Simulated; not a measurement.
# Abstraction of H: C2H7InO2 + C4H2N → C2H6InO2 + C4H3N

Gas-phase species: C2H7InO2 `C[O][InH][O]C`, singlet; C4H2N (1-cyano propargyl radical) `C#C[CH]C#N`, doublet; C2H6InO2 `C[O][In][O]C`, doublet; C4H3N `C#CCC#N`, singlet. A radical takes H: the energy is the difference in strength between the In–H bond broken and the C–H bond made.

Shapes, held fixed at every level: PBE0-D4/def2-TZVP. Flexible molecules stand in one conformer, not always the lowest. Programs: an electronic-structure code. The zero-point and thermal change to 298 K, harmonic and unscaled (PBE0-D4/def2-TZVP), is +16.8 kJ/mol.

**Question.** Estimate ΔH(298 K) of this reaction.

**Answer.** B2PLYP/def2-TZVPP gives ΔH(298 K) = -63.1 kJ/mol; the levels span -63.1 to -23.4. The median of the levels is -49.9. No measured value is set beside it here. Spin contamination: C4H2N (⟨S²⟩ up to 1.11). Open shells run unrestricted. For atoms past krypton def2 sets carry core potentials with scalar relativity. Outer-core shells of In are correlated, in sets that cover them unevenly. B2PLYP/def2-TZVPP lies outside the range of the other correlated levels here, so it shouldn't be taken on trust.

| level | kind | ΔH(298 K) (kJ/mol) |
| --- | --- | --- |
| HF/def2-TZVPP | Hartree–Fock | -23.4 |
| PBE-D4/def2-TZVPP | GGA | -57.3 |
| r2SCAN-D4/def2-TZVPP | meta-GGA | -41.5 |
| PBE0-D4/def2-TZVPP | global hybrid | -52.9 |
| r2SCAN0-D4/def2-TZVPP | global hybrid | -40.6 |
| wB97X-V/def2-TZVPP | range-separated hybrid | -49.9 |
| B2PLYP/def2-TZVPP | double hybrid | -63.1 |

Run times: 32 timed runs behind this (inputs of 7 to 12 atoms) took 1.8 s to 6.9 min of wall time each (median 5 s), on 2 to 4 threads of Arm Neoverse V1 (where recorded), plus one NVIDIA H100 GPU for 8 of the runs. Some hosts and some GPUs were shared, and the program was a development build.
